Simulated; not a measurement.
Consider the hydrogenolysis of the Si–N bond: `CB1O[SiH]1N` + H₂ → `CB1O[SiH2]1` + NH₃.

Calculated with an electronic-structure code (gas phase, PBE0-D4/def2-TZVP geometries, no zero-point term in ΔE). CBS: MP2 limit from def2 TZ/QZ plus the TZ coupled-cluster correction, frozen cores. This one scheme is used for every species. Functionals use def2-TZVPP. Each species was taken in one conformer, which may not be the lowest.

`CB1O[SiH]1N`:

Z-matrix (Å, degrees):
```
C
B 1 1.549
H 1 1.095 2 110.2
H 1 1.094 2 110.5 3 -116.9
H 1 1.093 2 112.1 3 121.3
O 2 1.354 1 132.0 3 -118.9
Si 2 1.897 1 165.6 3 55.8
N 7 1.696 2 127.2 1 -81.1
H 7 1.480 2 126.2 1 105.2
H 8 1.005 7 123.0 2 14.5
H 8 1.006 7 122.6 2 -150.0
```

H₂:

Z-matrix (Å, degrees):
```
H
H 1 0.746
```

`CB1O[SiH2]1`:

```xyz
9

C    -0.485    0.184    1.550
B    -0.111    0.041    0.058
O    -0.771    0.269   -1.092
Si    0.809   -0.301   -1.579
H    -1.505    0.552    1.686
H     0.209    0.867    2.050
H    -0.384   -0.779    2.059
H     0.709   -1.559   -2.359
H     1.529    0.726   -2.373
```

NH₃:

Z-matrix (Å, degrees):
```
N
H 1 1.013
H 1 1.013 2 107.1
H 1 1.013 2 107.1 3 -114.5
```

```tsv
level	ΔE (kcal/mol)
ωB97X-V	11.3
PBE	9.5
PBE0	9.7
CCSD/CBS(def2)	10.8
```

(1) What does CCSD(T)/CBS give? (Best estimate.)

Largest T1 diagnostic among the species: 0.015.

Results:

(1) The calculation gave: +11.4 kcal/mol. The listed levels differ from it by -0.1, -1.9, -1.7, -0.6 kcal/mol.

In def2-TZVPP, CCSD(T) changes the Hartree–Fock value by +2.3 kcal/mol (the triples alone add +0.6 kcal/mol) and MP2 changes it by +4.2 kcal/mol. The D4 term adds +1.7 kcal/mol with B3LYP and +0.9 kcal/mol with PBE0; it sums over pairs of atoms, weighted by their polarisabilities, and B3LYP, whose exchange is more repulsive, gets the larger term.

B3LYP here is the variant with VWN-RPA as its local correlation; programs differ in this.

CCSD(T)/CBS has its own doubt, a few kJ/mol and more with outer-core shells, so smaller differences from it don't rank the levels.

Wall times of runs on species here (2 to 11 atoms): PBE0-D4/def2-TZVPP single point (4 runs), 0.05 to 2.7 s each on 2 to 4 threads; wB97X-V/def2-TZVPP single point (4 runs), 0.15 to 7.5 s each on 2 to 4 threads; PBE0-D4/def2-TZVP vibrational analysis (3 runs), 0.15 to 90 s each on 2 threads; PBE0-D4/def2-TZVP relaxation (4 runs), 0.15 to 32 s each on 2 to 4 threads; CCSD(T)/def2-TZVPP single point (4 runs), 0.1 s to 2.2 min each on 2 to 4 threads. They ran on various AMD EPYC and Arm Neoverse processors (where recorded). Some hosts were shared, and the program was a development build.
